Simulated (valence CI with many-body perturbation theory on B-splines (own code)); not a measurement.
**Mt⁷⁶⁺ in brief**

Computed by configuration interaction combined with many-body perturbation theory (CI+MBPT): five valence electrons over a frozen Dirac-Fock core [Ar] 3d10, a basis of 11 s, 11 p, 10 d, 8 f, 5 g, 2 h functions for each j, with the one-electron correlation potential Σ1 (screened to all orders), the two-electron term Σ2, the three-electron term Σ3, Breit, model QED; selected single and double excitations, second order for the rest, scaled by the run's own slope (own B-spline code, finite nucleus).

No measured spectrum was set against this ion. As an estimate, large intervals hold to a few tenths of a per cent, small ones and those within an open d or f shell to about a per cent. Among the levels kept, up to 2200 cm⁻¹ of a level comes from second order outside the variational space, and about a tenth of that is noise between levels of different J, which matters for small intervals.

Levels are named by their leading jj configuration (3d3/2^4 stands for four electrons in 3d with j = 3/2), which in mixed levels can hold well under half, so a name can repeat and another be missing.

Rates and lifetimes use the calculated energies. Strong lines usually hold to 10 to 20 %, long lifetimes can be off by a factor of two.

(1) What is the ground level?

(2) How well does LS coupling describe the low levels?

(3) Among levels below 17128 × 10³ cm⁻¹, which E1 lines absorb most strongly from the ground level?

(4) Where does the other parity begin?

(5) Name the longest-lived excited levels whose lifetime is computed, and their main decay.

Results:

(1) (4s^2 4p1/2^2 4p3/2) J=3/2, composition 49 % 4s²4p³ ²P° + 28 % 4s²4p³ ²D° + 23 % 4s²4p³ ⁴S°, g = 1.326.

(2) Among the lowest 20 levels the leading LS term, summed over configurations, holds 55 % on average. For single configurations the figures are 54 % in LS and 98 % in jj coupling. Terms mix most in the J = 5/2 level at 3619.3 × 10³ cm⁻¹, where the leading one holds 36 %.

(3) to (4s^2 4p1/2 4p3/2 4d3/2) J=5/2 at 1.111 nm, f = 0.946; to (4s^2 4p1/2 4p3/2 4d3/2) J=3/2 at 1.106 nm, f = 0.935; to (4s 4p1/2^2 4p3/2^2) J=3/2 at 1.205 nm, f = 0.394.

(4) At (4s^2 4p1/2^2 4d3/2) J=3/2, 2311.9 × 10³ cm⁻¹.

(5) (4s^2 4p1/2 4p3/2 4d5/2) J=9/2 at 9994.8 × 10³ cm⁻¹ lives 854 ps, mostly by E2 to (4s^2 4p1/2^2 4d5/2) J=5/2; (4s^2 4p1/2 4p3/2^2) J=1/2 at 6591.5 × 10³ cm⁻¹ lives 328 ps, mostly by M1 to (4s^2 4p1/2^2 4p3/2) J=3/2; (4s^2 4p1/2 4p3/2^2) J=3/2 at 6425.2 × 10³ cm⁻¹ lives 224 ps, mostly by M1 to (4s^2 4p1/2^2 4p3/2) J=3/2.

Cost: the calculation behind this took 8.8 min (wall time) on one thread of Arm Neoverse N1. The host was shared with other jobs, which can slow a run.
